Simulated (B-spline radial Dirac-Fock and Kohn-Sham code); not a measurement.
## Core-hole lifetimes of Cm

System: atomic curium, configuration [Rn] 5f7 6d1 7s2.

Level of theory: independent-particle rates on relativistic LDA orbitals of the hole state (multipoles up to L = 3, Coulomb Auger matrix elements, transition energies from Dirac-Fock); an atomic code on a B-spline grid.

Partial widths are in eV. Coster-Kronig decay leaves a hole in the same principal shell; its rates are the weakest part of the model, often 1.5 to 2.5 times too large and more for N holes. Holes without an open Auger channel, or with an unreliable SCF state, are not listed.

```
 hole  radiative  Auger  Coster-Kronig  total  fluorescence yield  lifetime (fs)
   1s        108   2.22              0    110               0.980        0.00599
   2s       3.06   2.30           11.5   16.9               0.181         0.0390
2p1/2       5.24   3.14           2.53   10.9               0.481         0.0603
2p3/2       4.37   4.81              0   9.18               0.476         0.0717
   3s      0.151   1.75           18.1   20.0             0.00752         0.0329
3p1/2      0.162   1.85           13.4   15.4              0.0105         0.0427
3p3/2      0.182   2.67           8.62   11.5              0.0158         0.0574
3d3/2      0.241   3.67          0.356   4.27              0.0565          0.154
3d5/2      0.222   3.95              0   4.17              0.0532          0.158
   4s    0.00946  0.518           14.6   15.1            0.000624         0.0435
4p1/2     0.0116  0.555           12.0   12.6            0.000919         0.0522
4p3/2    0.00809  0.632           8.58   9.22            0.000878         0.0714
4d3/2    0.00542  0.760           5.98   6.75            0.000803         0.0975
4d5/2    0.00416  0.869           5.53   6.41            0.000649          0.103
4f5/2   0.000184  0.482        0.00142  0.484            0.000379           1.36
4f7/2   0.000164  0.559              0  0.559            0.000294           1.18
```

Values without a named source are computed, but for edge energies of neutral atoms, which are taken from tables.
